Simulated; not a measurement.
Two structures of C3H13BSi, singlet, reached by relaxing down either side of one saddle point (PBE0-D4/def2-TZVP). Energies are electronic, without zero-point energy. Basis: def2-TZVPP and def2-QZVPP; cores frozen in the correlated methods. Extrapolation: Hartree–Fock as exp(−7.88 √X), correlation as X^−2.97. First:

| atom | x (Å) | y (Å) | z (Å) |
| --- | --- | --- | --- |
| B1 | -0.5433 | -0.1934 | -0.8191 |
| C2 | 0.6994 | 0.4311 | -1.5490 |
| C3 | -1.7721 | 0.7143 | -0.4532 |
| C4 | -0.6324 | -1.7491 | -0.6204 |
| Si5 | 1.5263 | 0.5388 | 2.3729 |
| H6 | 0.2741 | 0.0129 | 1.7729 |
| H7 | 1.1958 | 1.6599 | 3.2884 |
| H8 | 2.4284 | 1.0219 | 1.2984 |
| H9 | 2.1950 | -0.5451 | 3.1360 |
| H10 | 1.6256 | -0.1341 | -1.4203 |
| H11 | 0.4755 | 0.4048 | -2.6264 |
| H12 | 0.8809 | 1.4807 | -1.3055 |
| H13 | -2.4257 | 0.7337 | -1.3385 |
| H14 | -2.3847 | 0.3272 | 0.3645 |
| H15 | -1.5127 | 1.7558 | -0.2482 |
| H16 | 0.3372 | -2.2420 | -0.5151 |
| H17 | -1.0824 | -2.1597 | -1.5370 |
| H18 | -1.2851 | -2.0576 | 0.1998 |

Second:

B1  (-1.388, -0.494, 0.690)
C2  (1.731, 0.923, -1.090)
C3  (-1.912, 0.721, -0.144)
C4  (-0.849, -1.807, 0.032)
Si5  (1.855, 0.488, 0.722)
H6  (-1.586, -0.497, 1.877)
H7  (0.501, 0.420, 1.349)
H8  (2.632, 1.518, 1.463)
H9  (2.507, -0.834, 0.917)
H10  (2.726, 0.997, -1.535)
H11  (1.169, 0.163, -1.636)
H12  (1.226, 1.882, -1.223)
H13  (-1.488, 0.810, -1.147)
H14  (-2.992, 0.548, -0.272)
H15  (-1.831, 1.680, 0.373)
H16  (-0.116, -2.340, 0.642)
H17  (-0.467, -1.697, -0.985)
H18  (-1.718, -2.482, -0.031)
(Å)

Which bonds change from the first to the second?

C₃H₉B ([CH3][B]([CH3])[CH3]) + SiH₄ → C₂H₇B ([CH3][BH][CH3]) + CH₆Si ([CH3][SiH3]); bonds formed: B1–H6, C2–Si5; bonds broken: B1–C2, Si5–H6.

Give the saddle point's structure and its height above each. (Judge from chemistry; the value comes from the calculation.)

The calculation gives: 24.47 kcal/mol above the first and 23.47 kcal/mol above the second (CCSD(T) at an estimated basis limit (MP2 extrapolated from triple and quadruple zeta, plus CCSD(T) − MP2 in triple zeta)).
```tsv
atom	x (Å)	y (Å)	z (Å)
B1	-0.4329	-0.2035	0.0563
C2	0.9366	0.4912	-0.8681
C3	-1.6808	0.7626	-0.1954
C4	-0.5268	-1.7415	-0.3677
Si5	1.3175	0.5246	1.2065
H6	-0.2455	-0.2024	1.2944
H7	0.6923	1.5643	2.0657
H8	2.6196	1.1529	0.8097
H9	1.7437	-0.7146	1.9086
H10	1.8691	-0.0540	-1.0352
H11	0.3063	0.2593	-1.7287
H12	1.1214	1.5671	-0.9243
H13	-1.9552	0.7869	-1.2563
H14	-2.5584	0.4048	0.3511
H15	-1.5093	1.7976	0.1173
H16	0.3853	-2.3126	-0.1663
H17	-0.7431	-1.8449	-1.4373
H18	-1.3399	-2.2380	0.1699
```

No T1 diagnostic of these runs exceeds 0.010. The start structure is not quite a true minimum (one mode of 86i cm⁻¹).

Ligand swaps between two centres remove the fluorinated layer in thermal atomic layer etching, and scramble precursors in the gas phase.

Labels in which every atom is bracketed show which atoms are joined, not bond orders.

For scale, one of the runs: CCSD(T)/def2-TZVPP, 348 basis functions, launched by `dft run in.yaml --threads 4 --pin off --events-out ev --progress --plain --max-ram 66560MiB --backend cuda --devices 0, --max-vram 37GiB`. The run took 16 s on 4 CPU threads of an AMD EPYC 7R13 and a share of one NVIDIA H100 (shared host), with 0.83 GiB of host memory at its peak.
